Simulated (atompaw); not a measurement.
# Scattering properties, PAW (atompaw) potential for Pd

- Element: Pd (Z = 46)
- Generator: atompaw 4.2.0.5
- Type: PAW
- Functional: PBE
- Relativity: scalar-relativistic
- Frozen core: [Ar] 3d10
- Valence charge: 18
- Reference configuration: 4s2 4p6 4d7 5s0 5p0 (charge +3)
- Partial waves: 4s (bound): rc 1.25 bohr; 5s (bound, empty): rc 1.75 bohr; 4p (bound): rc 1.50 bohr; 5p (bound, empty): rc 1.75 bohr; 4d (bound): rc 1.40 bohr; 4d channel at 0.35 Ry: rc 1.75 bohr
- Local potential: vpsmatchnc scheme with l = 3 at 0.5 Ry, radius 1.55 bohr
- Core correction: smooth core density matched at 1.10 bohr
- Augmentation charge: besselshape compensation charge, radius 1.65 bohr; PAW radius 1.75 bohr; waves and projectors: custom polynom gramschmidtortho

The phase is arctan(r·u′/u) with u = r·R(r), unwrapped; energies in Ry, scanned from -11 to 5 Ry. A pole is an energy at which the radial function vanishes at the test radius. The pseudo phase is shifted by a multiple of π to meet the all-electron one at the reference energy, and phase errors are pseudo minus all-electron; the curves can meet again beyond the range given. Levels narrower than the energy grid can be missing from the lists of poles.

**Question.** For each channel, where are the poles, and over which energies does the pseudopotential scatter like the atom?

**Answer.**

```tsv
channel	radius (bohr)	reference energy (Ry)	poles, all-electron	poles, pseudo	unbroken range about the reference energy with phases within 0.05 rad	phase error 1 Ry above the reference energy (rad)
s	1.75	-2.25	-8.88	-8.88, -5.94	above -5.8	+0.001
p	1.75	-1.70	-6.07	-6.07, 4.32	below 0.6	-0.002
d	1.75	-3.06	-1.60	-1.61	below 2.8	-0.001
```

Note: ghost state, extra bound levels that the all-electron valence spectrum of the same l lacks: s at -80.9 eV. A true bound ghost makes a file unfit for plane-wave use.

Phases in the p channel:

```
E (Ry)  all-electron  pseudo
-11.00         1.332   1.330
-10.52         1.318   1.316
-10.04         1.300   1.298
 -9.56         1.277   1.275
 -9.08         1.245   1.242
 -8.60         1.194   1.191
 -8.12         1.098   1.095
 -7.64         0.847   0.843
 -7.16        -0.274  -0.278
 -6.68        -1.303  -1.303
 -6.20        -1.537  -1.538
 -5.72        -1.632  -1.633
 -5.24        -1.688  -1.688
 -4.76        -1.727  -1.728
 -4.28        -1.760  -1.761
 -3.80        -1.791  -1.791
 -3.32        -1.821  -1.822
 -2.84        -1.853  -1.854
 -2.36        -1.890  -1.890
 -1.88        -1.934  -1.934
 -1.40        -1.987  -1.988
 -0.92        -2.057  -2.058
 -0.44        -2.153  -2.158
  0.04        -2.292  -2.306
  0.52        -2.501  -2.545
  1.00        -2.821  -2.934
  1.48        -3.247  -3.455
  1.96        -3.664  -3.908
  2.44        -3.968  -4.201
  2.92        -4.166  -4.386
  3.40        -4.296  -4.516
  3.88        -4.387  -4.621
  4.36        -4.452  -4.721
  4.84        -4.502  -4.840
```

The atompaw run behind this took 5.6 s (wall time) on one thread (processor not recorded).
